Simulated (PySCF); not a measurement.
# Correlation energy of At³⁺ (astatine, charge +3)

[Xe] 4f14 5d10 6s2 6p2, high-spin 3P determinant. Computed with PySCF 2.14 in def2-QZVPPD with the def2 core potential (60 electrons) (8s7p5d4f1g, 91 functions), with scalar relativity through the core potential. Frozen: 5s2 5p6 5d10; 4 electrons correlated.

```
  level  correlation energy (mhartree)
   CCSD                         -53.23
    (T)                          -0.89
CCSD(T)                         -54.12
```

Diagnostics: T1 = 0.0043, D1 = 0.0108, largest double amplitude 0.068.

**Question.** Is a single reference adequate?

**Answer.** Yes, within this model without spin-orbit coupling: T1 lies below 0.03 and no double amplitude reaches 0.07.

Spin-orbit coupling is strong in this species, so the high-spin LS determinant is a model state.
